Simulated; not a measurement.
A single point on C$_{2}$H$_{4}$FNSi, SMILES `FC1=C[SiH2]N1`.

```yaml
crystal:
  periodic: [false, false, false]
  atoms:
    - {symbol: F, position_ang: [0.395580, 1.314288, 1.914442]}
    - {symbol: C, position_ang: [0.262096, 0.531730, 0.856466]}
    - {symbol: C, position_ang: [1.197942, 0.091041, -0.006124]}
    - {symbol: Si, position_ang: [-0.216597, -0.669749, -0.884529]}
    - {symbol: N, position_ang: [-0.999272, 0.024008, 0.569262]}
    - {symbol: H, position_ang: [2.267941, 0.182732, 0.051145]}
    - {symbol: H, position_ang: [-0.693077, -0.042354, -2.142141]}
    - {symbol: H, position_ang: [-0.346634, -2.143439, -0.980754]}
    - {symbol: H, position_ang: [-1.779480, 0.665444, 0.605233]}
basis:
  gaussian: {orbitals: def2-QZVPP}
correlation: {method: mp2}
```

```sh
$ dft run in.yaml --threads 2 --pin off --events-out ev --progress --plain --max-ram 4352MiB
```

It prints (some lines left out):

```
Functional definition: HF
2527 factors; integrals over basis functions are off by at most 1.0e-3 eV
mean field evaluation 1: about -14172.5011 eV, gradient 4.1e1 eV
mean field evaluation 2: about -14172.6582 eV, gradient 4.2e1 eV
mean field evaluation 4: about -14176.6166 eV, gradient 3.7e0 eV
mean field evaluation 8: about -14176.6739 eV, gradient 3.4e-1 eV
mean field -14176.67470893 eV, -520.9831862581 hartree, gradient 3.3e-6 eV, S^2 0.000000; 0 other end points of the search recorded, 0 dependent functions left out
9 core orbitals not correlated: weight in the atoms' cores, before any rotation towards them, 1.000 or more for the frozen orbitals, at most 0.000 for the correlated occupied ones
reference -14176.67470893 eV, -520.9831862581 hartree; 14, 14 occupied and 395, 395 virtual orbitals, 2527 factors
second order -25.85710500 eV of doubles, -0.00000000 eV of singles
Total energy: -14202.53181393 eV, -521.9334173401 hartree
```

Run time 26 s (2 threads of an Arm Neoverse V1 on a shared host); peak host memory 2.2 GiB.
